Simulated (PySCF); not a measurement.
Worked example: the barrier

An elementary step of CH₈AlNO, singlet (CH₆AlNO ([CH3][Al]([NH2])[OH]) + H₂ → CH₅AlO ([CH3][AlH][OH]) + NH₃ (still joined by a long Al–N bond); bonds formed: Al1–H6, N2–H5; bonds broken: H5–H6; bonds weakened to dative contacts: Al1–N2). “Start” is the structure reached by relaxing down from the saddle towards the reactants; PBE0-D4/def2-TZVP structures. The saddle:

| atom | x (Å) | y (Å) | z (Å) |
| --- | --- | --- | --- |
| Al1 | -0.0834 | 0.2054 | -0.3354 |
| N2 | 1.5104 | 0.6410 | 0.5836 |
| C3 | -1.0502 | -1.3932 | 0.2106 |
| O4 | 0.0390 | 0.7998 | -1.9301 |
| H5 | 0.4060 | 1.3983 | 0.9246 |
| H6 | -0.5821 | 1.5845 | 0.7509 |
| H7 | 1.9212 | 0.0641 | 1.3039 |
| H8 | 2.2298 | 1.1737 | 0.1131 |
| H9 | -1.1041 | -1.4821 | 1.2998 |
| H10 | -0.5625 | -2.2972 | -0.1687 |
| H11 | -2.0780 | -1.4009 | -0.1648 |
| H12 | -0.6459 | 0.7066 | -2.5876 |

Computed with PySCF 2.14 with density fitting (its default auxiliary sets; JK sets also for MP2 and CCSD(T)) (basis: def2-TZVPP and def2-QZVPP); correlated methods freeze the cores.

Energies in eV:

| quantity | saddle | start |
| --- | --- | --- |
| Hartree–Fock, triple zeta (X = 3) | -11261.97778 | -11263.31507 |
| Hartree–Fock, quadruple zeta (X = 4) | -11262.42702 | -11263.77373 |
| MP2 correlation, X = 3 | -20.77817 | -20.42005 |
| MP2 correlation, X = 4 | -22.24279 | -21.88388 |
| CCSD(T) correlation, X = 3 | -22.54571 | -22.18730 |

Problem. Work out the barrier at the basis limit: extrapolate Hartree–Fock as E(X) = E∞ + A exp(−7.88 √X) and the MP2 correlation as E(X) = E∞ + B X^−2.97 (the exponents that Neese and Valeev fitted for def2-TZVPP and QZVPP), then add CCSD(T) − MP2 in triple zeta.

Solution. Each step is linear, so take the differences first (saddle − start): Hartree–Fock 1.33729 (X = 3) and 1.34671 (X = 4); MP2 correlation -0.35812 and -0.35891; CCSD(T) correlation -0.35841.
Two points give E∞ = E(4) + w [E(4) − E(3)], with w = 1/(exp(7.88 (2 − √3)) − 1) = 0.1377 for Hartree–Fock and w = 1/((4/3)^2.97 − 1) = 0.7407 for the correlation.
Hartree–Fock: 1.34671 + 0.1377 × 0.00942 = 1.3480 eV.
MP2 correlation: -0.35891 + 0.7407 × (-0.00079) = -0.3595 eV.
CCSD(T) − MP2: -0.35841 − (-0.35812) = -0.0003 eV.
Sum: 1.3480 + (-0.3595) + (-0.0003) = 0.9882 eV, or 22.79 kcal/mol. Plain CCSD(T) in triple zeta gives 0.9789 eV, so the larger basis shifts the result by 0.0093 eV.

No T1 diagnostic of these runs exceeds 0.012.

Labels in which every atom is bracketed show which atoms are joined, not bond orders.

For scale, one of the runs: CCSD(T)/def2-TZVPP, 247 basis functions, launched by `OMP_NUM_THREADS=4 python run.py`. The run took 18 min on 4 CPU threads of an Arm Neoverse V1 (shared host), with 4.9 GiB of host memory at its peak.
